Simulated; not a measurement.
Species: neutral bohrium. Configuration: [Rn] 5f14 6d5 7s2 (the NIST ground configuration).

Calculated with a radial shooting solver on a logarithmic mesh with Libxc functionals: scalar-relativistic Kohn-Sham, Slater X-alpha with alpha = 0.625, spin-polarised, spherical densities, point nucleus; open shells are filled with parallel spins first (spin-orbit coupling, left out, can overturn this in heavy ions).

Energy parts (hartree):
part                    energy
total              -41499.9741
kinetic             53552.1105
electron-nucleus  -109476.0052
Hartree             14981.3258
exchange             -557.4051

Orbitals (lengths in bohr, moments of r in powers of bohr; <r^-3> diverges for s and p1/2; r(max) is where P^2 peaks; r(90%) holds 90 % of the orbital's charge):
| orbital | occ. | eigenvalue (hartree) | r(90%) | <r^4> | r(max) | <r^-3> |
|---|---|---|---|---|---|---|
| 1s down | 1 | -6268.608 | 0.0201 | 8.187e-08 | 0.005892 | - |
| 1s up | 1 | -6268.608 | 0.0201 | 8.187e-08 | 0.005892 | - |
| 2s up | 1 | -1247.527 | 0.0705 | 0.00001031 | 0.03733 | - |
| 2s down | 1 | -1247.523 | 0.0705 | 0.00001031 | 0.03733 | - |
| 2p up | 3 | -961.7790 | 0.0726 | 0.00001163 | 0.03392 | 93290 |
| 2p down | 3 | -961.7758 | 0.0726 | 0.00001163 | 0.03392 | 93290 |
| 3s up | 1 | -329.4253 | 0.171 | 0.0003658 | 0.1074 | - |
| 3s down | 1 | -329.4240 | 0.171 | 0.0003658 | 0.1074 | - |
| 3p up | 3 | -252.7949 | 0.187 | 0.0005137 | 0.1148 | 24060 |
| 3p down | 3 | -252.7935 | 0.187 | 0.0005137 | 0.1148 | 24060 |
| 3d up | 5 | -202.6542 | 0.177 | 0.0004088 | 0.09473 | 2252 |
| 3d down | 5 | -202.6519 | 0.177 | 0.0004088 | 0.09473 | 2252 |
| 4s up | 1 | -91.25112 | 0.355 | 0.006932 | 0.2381 | - |
| 4s down | 1 | -91.24825 | 0.355 | 0.006931 | 0.2381 | - |
| 4p up | 3 | -66.46949 | 0.398 | 0.01084 | 0.2636 | 6829 |
| 4p down | 3 | -66.46667 | 0.398 | 0.01084 | 0.2636 | 6829 |
| 4d up | 5 | -47.38920 | 0.420 | 0.01321 | 0.2661 | 598.4 |
| 4d down | 5 | -47.38596 | 0.420 | 0.01320 | 0.2661 | 598.4 |
| 4f up | 7 | -28.97569 | 0.415 | 0.01249 | 0.2252 | 139.8 |
| 4f down | 7 | -28.97269 | 0.415 | 0.01249 | 0.2252 | 139.8 |
| 5s up | 1 | -22.33470 | 0.697 | 0.1046 | 0.4778 | - |
| 5s down | 1 | -22.32838 | 0.697 | 0.1046 | 0.4778 | - |
| 5p up | 3 | -14.19999 | 0.808 | 0.1883 | 0.5435 | 1883 |
| 5p down | 3 | -14.19403 | 0.808 | 0.1882 | 0.5435 | 1883 |
| 5d up | 5 | -7.42221 | 0.941 | 0.3416 | 0.6011 | 142.1 |
| 5d down | 5 | -7.41515 | 0.940 | 0.3401 | 0.6011 | 142.2 |
| 6s up | 1 | -3.54788 | 1.49 | 2.184 | 0.9742 | - |
| 6s down | 1 | -3.50858 | 1.48 | 2.124 | 0.9717 | - |
| 6p up | 3 | -1.56597 | 1.93 | 6.139 | 1.195 | 316.7 |
| 6p down | 3 | -1.49029 | 1.91 | 5.862 | 1.186 | 328.0 |
| 5f up | 7 | -1.23228 | 1.29 | 1.282 | 0.6887 | 21.24 |
| 5f down | 7 | -1.21203 | 1.28 | 1.209 | 0.6880 | 21.50 |
| 7s up | 1 | -0.26307 | 4.20 | 136.0 | 2.423 | - |
| 7s down | 1 | -0.16965 | 4.67 | 209.2 | 2.494 | - |
| 6d up | 5 | -0.15052 | 3.51 | 71.04 | 1.687 | 10.09 |
| 6d down | 0 | -0.04690 | 4.08 | 162.1 | 1.666 | 9.483 |

The highest occupied level is 6d up at -4.096 eV. The density falls to 0.001 e/bohr^3 at r = 4.78 bohr. For comparison, the ionisation energy in NIST's Atomic Spectra Database is 7.7 eV (semi-empirical). In exact Kohn-Sham theory the highest level is minus the ionisation energy, but local and semilocal functionals leave it too shallow, through self-interaction and a potential that decays too fast; potentials with the right tail come closer.

Time and hardware: the calculation behind this took 0.71 s of wall time on one thread (processor not recorded).
